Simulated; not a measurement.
Ga2(mu-F)2(H)4 (F₂Ga₂H₄), SMILES [F][GaH2].[F][GaH2] (of the two monomers; the molecule is their bridged dimer), neutral, multiplicity 1.

Geometry optimised at B3LYP-D3(BJ)/def2-SVP. The isomer is the one that the SMILES or the coordinates give; other isomers of the formula were not compared.

Two levels are set side by side: PBE/def2-TZVPD and PBE0/def2-TZVPD. Energy differences of separate SCF runs at the same geometry; the states with an electron removed or added have multiplicity 2 and 2. Differences are taken from unrounded values.

| quantity | PBE0 | PBE | PBE minus PBE0 |
|---|---|---|---|
| vertical ionisation energy (eV) | 10.74 | 10.16 | -0.58 |
| vertical singlet–triplet gap (eV) | 6.40 | 5.64 | -0.76 |
